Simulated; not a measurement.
Reactions of Cl$_{2}$H$_{3}$InOSi (`[SiH3][O][In]([Cl])[Cl]`).

Computed with an electronic-structure code on PBE0-D4/def2-TZVP structures; ΔE is electronic, products minus reactants. CCSD(T)/CBS adds triple-zeta CCSD(T) − MP2 to the extrapolated MP2 energy (def2 sets, frozen cores). This one scheme is used for every species. def2 core potentials past Kr. For Ge, I, In, Sb, Se outer-core shells are correlated without core-valence functions, which leaves a few kJ/mol of doubt a bond. Scalar relativity is left out up to krypton. One conformer a species, not always the lowest.

```
                                                                                                     reaction  HF/CBS(def2) (kcal/mol)  CCSD/CBS(def2) (kcal/mol)
                          `[SiH3][O][In]([Cl])[Cl]` + `O=C=NB(F)F` → `O=C=[N][In]([Cl])[Cl]` + `FB(F)O[SiH3]`                    -15.5                      -13.0
                                         `[SiH3][O][In]([Cl])[Cl]` + H₂Se → `[Cl][In]([Cl])[SeH]` + `O[SiH3]`                    -17.6                      -18.0
                   `[SiH3][O][In]([Cl])[Cl]` + `O=C(O)O[SiH3]` → `O=C(O)O[SiH2][SiH3]` + `[OH][In]([Cl])[Cl]`                     32.3                       25.1
                              `[SiH3][O][In]([Cl])[Cl]` + `CO[SiH2]F` → `[Cl][InH][Cl]` + `CO[SiH](F)O[SiH3]`                    -29.7                      -26.4
                         `[SiH3][O][In]([Cl])[Cl]` + `O[SiH](F)I` → `[OH][In]([Cl])[O][SiH3]` + `F[SiH](Cl)I`                     31.0                       24.8
`[SiH3][O][In]([Cl])[Cl]` + `[OH][Al]([SH])[O][SiH3]` → `[SiH3][O][In]([Cl])[O][SiH3]` + `[OH][Al]([SH])[Cl]`                     19.7                       15.9
                        `[SiH3][O][In]([Cl])[Cl]` + `[NH2][SbH2]` → `[SiH3][NH][SbH2]` + `[OH][In]([Cl])[Cl]`                     13.6                       10.5
                    `[SiH3][O][In]([Cl])[Cl]` + `C[N](C)[GeH3]` → `C[N](C)[In]([Cl])[Cl]` + `[SiH3][O][GeH3]`                     -3.3                       -3.2
                                     `[SiH3][O][In]([Cl])[Cl]` + `C#CN` → `C#CN[SiH3]` + `[OH][In]([Cl])[Cl]`                     14.9                       12.3
              `[SiH3][O][In]([Cl])[Cl]` + `C[SiH](F)[SiH2]N` → `N[SiH2][SiH](F)[SiH3]` + `C[O][In]([Cl])[Cl]`                     54.9                       51.5
```

Task: Give the CCSD(T)/CBS values in the same order. (Best estimate.)

Result: Computed: -12.5, -17.8, 24.1, -25.4, 23.7, 15.1, 10.0, -3.2, 11.9, 50.6 kcal/mol.

Largest T1 diagnostic: 0.016, for `O=C=NB(F)F`.

Wall-clock times of runs on species here (3 to 13 atoms): PBE0-D4/def2-TZVP relaxation (29 runs), 3.7 s to 3.7 min each on 2 to 4 threads, plus one NVIDIA H100 GPU for 4 of the runs; PBE0-D4/def2-TZVP vibrational analysis (25 runs), 4.5 s to 4.5 min each on 2 to 4 threads, plus one NVIDIA H100 GPU for one of the runs. They ran on various AMD EPYC, Arm Neoverse and Intel Xeon processors (where recorded). Some hosts and some GPUs were shared, and the program was a development build.
